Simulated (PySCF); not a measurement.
# Finite-field polarisability of Si²⁺ (silicon, charge +2)

[Ne] 3s2, closed-shell 1S. Calculation: PySCF 2.14, in aug-cc-pV(D+d)Z (5s4p3d, 32 functions); the non-relativistic Hamiltonian (point nucleus). Frozen: [Ne]. Energy changes in a uniform field (μhartree):

```csv
axis,F (au),HF,MP2,CCSD,CCSD(T)
x,0.004,-100.467,-96.458,-94.898,-94.898
x,0.008,-401.886,-385.856,-379.610,-379.610
```

Derive α along x at CCSD(T) from the two fields.

With ΔE = −αF²/2 − γF⁴/24, α = −(16 ΔE(F) − ΔE(2F))/(6F²) = 11.86 bohr³.

And the mean polarisability at each level?

HF 12.56, MP2 12.06, CCSD 11.86, CCSD(T) 11.86 bohr³.
